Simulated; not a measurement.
Po, configuration [Hg] 6p4. Calculated with a radial shooting solver on a logarithmic mesh with Libxc functionals: scalar-relativistic Kohn-Sham, SCAN, spin-unpolarised, spherical densities, finite nucleus; meta-GGA in the generalised Kohn-Sham scheme; Fermi nuclear charge, rms radius 5.5628 fm.

X-ray form factor f0, the Fourier transform of the density (f0(0) = 84):

sin(theta)/lambda (1/angstrom)  f0 (electrons)
0.05                                    82.665
0.1                                     79.300
0.15                                    75.099
0.2                                     70.856
0.25                                    66.842
0.3                                     63.087
0.4                                     56.273
0.5                                     50.354
0.6                                     45.313
0.8                                     37.379
1                                       31.291
1.25                                    25.271
1.5                                     20.781
2                                       15.629

The run behind this took 0.15 s of wall time on one thread (processor not recorded).
